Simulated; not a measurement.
Reactions of AsH$_{6}$NSi, SMILES `[SiH3]N[AsH2]`.

Gas-phase electronic energies from the program, PBE0-D4/def2-TZVP geometries. CBS: MP2 limit from def2 TZ/QZ plus the TZ coupled-cluster correction, frozen cores. This one scheme is used for every species. Double bonds are as drawn, so ΔE can hold a change between cis and trans. Functionals use def2-TZVPP. For As, Ga, Ge outer-core shells are correlated without core-valence functions, which leaves a few kJ/mol of doubt a bond. Scalar relativity is left out up to krypton. Each species was taken in one conformer, which may not be the lowest.

| reaction | ωB97X-V (eV) | r2SCAN-D4 (eV) | CCSD(T)/CBS(def2) (eV) |
| --- | --- | --- | --- |
| `[SiH3]N[AsH2]` + `CO[SiH2]Cl` → `CO[AsH2]` + `[SiH3]N[SiH2]Cl` | 0.26 | 0.25 | 0.27 |
| `[SiH3]N[AsH2]` + `[CH3][Ga]([OH])[OH]` → `C[AsH]N[SiH3]` + `[OH][GaH][OH]` | 0.14 | 0.15 | 0.18 |
| `[SiH3]N[AsH2]` + ethylmethylamine → `CNC[AsH2]` + `CN[SiH3]` | 0.51 | 0.48 | 0.51 |
| `[SiH3]N[AsH2]` + `[SiH3]P` → `[SiH3]P[SiH3]` + `N[AsH2]` | 0.28 | 0.21 | 0.28 |
| `[SiH3]N[AsH2]` + `[CH3][Ge][OH]` → `[CH3][Ge][O][SiH3]` + `N[AsH2]` | -0.44 | -0.44 | -0.44 |
| `[SiH3]N[AsH2]` + `C=C(S)Cl` → `C=C(Cl)S[SiH3]` + `N[AsH2]` | 0.00 | -0.04 | 0.00 |
| `[SiH3]N[AsH2]` + `B/C=C/CO` → `B/C=C/[SiH3]` + `OCN[AsH2]` | 0.78 | 0.77 | 0.78 |
| `[SiH3]N[AsH2]` + `CC[SiH3]` → `[SiH3]CC[AsH2]` + `N[SiH3]` | 0.05 | 0.01 | -0.01 |
| `[SiH3]N[AsH2]` + `[OH][Ge][OH]` → `[OH][Ge][O][SiH3]` + `N[AsH2]` | -0.53 | -0.55 | -0.53 |
| `[SiH3]N[AsH2]` + `N[Si](N)(O)O` → `N[Si](N)(O)O[SiH3]` + `N[AsH2]` | -0.53 | -0.54 | -0.52 |

Largest T1 diagnostic: 0.015, for `[OH][GaH][OH]`.

Wall-clock times of runs on species here (5 to 14 atoms): PBE0-D4/def2-TZVPP single point (27 runs), 0.6 to 6.5 s each on 2 to 4 threads, plus one NVIDIA H100 GPU for one of the runs; PBE0-D4/def2-TZVP vibrational analysis (22 runs), 15 s to 7.9 min each on 2 to 4 threads. They ran on various AMD EPYC, Arm Neoverse and Intel Xeon processors (where recorded). Some hosts and some GPUs were shared, so the times are rough. The program was a development build.
